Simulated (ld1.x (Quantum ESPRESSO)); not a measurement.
## BLYP RRKJ dataset for curium (Cm), scalar-relativistic all-electron reference.

```
Element                 : Cm
Generator               : ld1.x (Quantum ESPRESSO) 7.5
Type                    : norm-conserving RRKJ (Kleinman–Bylander form)
Functional              : BLYP
Relativity              : scalar-relativistic
Frozen core             : [Xe] 4f14 5d10
Valence charge          : 18
Reference configuration : 5f7 6s2 6p6 6d1 7s1 7p0 (charge +1)
Partial waves           : 6p (bound): rc 2.85 bohr; 6d (bound): rc 2.80 bohr; 5f (bound): rc 0.90 bohr; 6s (bound): rc 1.95 bohr
Local potential         : the s channel
Core correction         : Bessel-smoothed model core inside 0.80 bohr
```

Occupied shells without a wave of their own: 7s. They enter only through the test configuration that unscreens the potential, and ld1.x also counts them in the model core charge.

All-electron outer shells of the reference configuration (BLYP, scalar-relativistic, ld1.x):

| shell | level (eV) | outermost node (bohr) | outermost maximum (bohr) |
| --- | --- | --- | --- |
| 5p | -253.68 | 0.38 | 0.65 |
| 5d | -127.21 | 0.40 | 0.73 |
| 6s | -62.32 | 0.72 | 1.23 |
| 6p | -32.18 | 0.82 | 1.49 |
| 5f | -12.99 | 0.40 | 0.91 |
| 7s | -9.90 | 1.60 | 3.11 |
| 6d | -7.76 | 0.98 | 2.19 |
| 7p | -5.48 | 2.03 | 4.26 |

Question: Does the generator finish with these settings?

Answer: Yes, a potential is produced.

Question: Estimate the cutoffs (Ry, on a coarse ladder) from which the occupation-weighted sum of valence levels, in a spherical-Bessel basis at the reference potential, stays within 10 and 1 mRy of its value at 400 Ry.

Answer: 180 Ry and 300 Ry.

Question: What does a ghost test show?

Answer: No extra level below or beside the all-electron valence levels (p, d, f, s tested).

Question: Which valence shell sets the plane-wave cutoff?

Answer: 5f: its level needs 230 Ry to come within 1 mRy, against 50 Ry for 6s.

Question: Tests: 5f7 6s2 6p6 6d1 7s2 7p0; 5f7 6s2 6p6 6d1 7s0 7p0; 5f7 6s2 6p6 6d0 7s0 7p0; 5f7 6s2 6p6 6d1.5 7s1.5 7p0; 5f7 6s2 6p6 6d0 7s2 7p1; 5f6 6s2 6p6 6d2 7s1 7p0; 5f7 6s2 6p5 6d1 7s2 7p0. Which has the largest error in its energy relative to the reference configuration, and how large is it?

Answer: 5f7 6s2 6p6 6d0 7s0 7p0, with -1743 meV (all-electron minus pseudo) on +31.67 eV.

ld1.x takes every shell without a wave as core, so the model core holds the 7s electrons as well and exchange and correlation see them twice. This cancels in the reference configuration, but the file is broken for other ones, and its errors say nothing about a proper core correction.

Time and hardware: the run behind this needed 5.5 s of wall time on one thread (processor not recorded).
